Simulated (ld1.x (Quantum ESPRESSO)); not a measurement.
Pseudopotential generation for chromium (Cr): PAW, PBEsol, fully relativistic.

- Element: Cr
- Generator: ld1.x (Quantum ESPRESSO) 7.5
- Type: PAW
- Functional: PBEsol
- Relativity: fully relativistic
- Frozen core: [Ne] 3s2
- Valence charge: 12
- Reference configuration: 3p6 3d4 4s2 4p0
- Partial waves: 4s (bound): rcut 1.95, rcutus 2.55 bohr; 4s channel at 0.4 Ry: rcut 1.95, rcutus 2.55 bohr; 3p (bound): rcut 1.60, rcutus 1.80 bohr; 4p (bound, empty): rcut 1.60, rcutus 1.80 bohr; 3d (bound): rcut 1.90, rcutus 2.20 bohr; 3d channel at 0.35 Ry: rcut 1.90, rcutus 2.20 bohr
- Local potential: all-electron potential smoothed inside 2.25 bohr (lloc = -1)
- Core correction: Bessel-smoothed model core inside 1.10 bohr
- Augmentation charge: PSQ, inside the norm-conserving radii

Open shells are filled in proportion to 2j + 1 (rel_dist='average').

All-electron outer shells of the reference configuration (PBEsol, scalar-relativistic, ld1.x):

```json
{"shell": "2p", "level (eV)": "-564.71", "outermost node (bohr)": "–", "outermost maximum (bohr)": "0.20"}
{"shell": "3s", "level (eV)": "-77.75", "outermost node (bohr)": "0.36", "outermost maximum (bohr)": "0.78"}
{"shell": "3p", "level (eV)": "-49.17", "outermost node (bohr)": "0.33", "outermost maximum (bohr)": "0.80"}
{"shell": "3d", "level (eV)": "-6.02", "outermost node (bohr)": "–", "outermost maximum (bohr)": "0.82"}
{"shell": "4s", "level (eV)": "-4.93", "outermost node (bohr)": "1.11", "outermost maximum (bohr)": "2.61"}
{"shell": "4p", "level (eV)": "-1.39", "outermost node (bohr)": "1.23", "outermost maximum (bohr)": "3.48"}
```

Results:

| Property | Result |
| --- | --- |
| Configuration tests | test run stopped at test 6 of 7 (negative rho), 4 before it not solved; not counted: 3p6 3d5.5 4s0.5 4p0 (solver errors, printed error -1392 eV); 3p6 3d5 4s1 4p0 (solver errors, printed error -1373 eV); 3p6 3d5 4s0 4p0 (solver errors, printed error -1292 eV); 1 more |
| Density cutoff estimated by the generator | 147 Ry |

The ghost test of this file was not conclusive.

Generation and tests took about 3.1 s on one core of a shared server CPU.
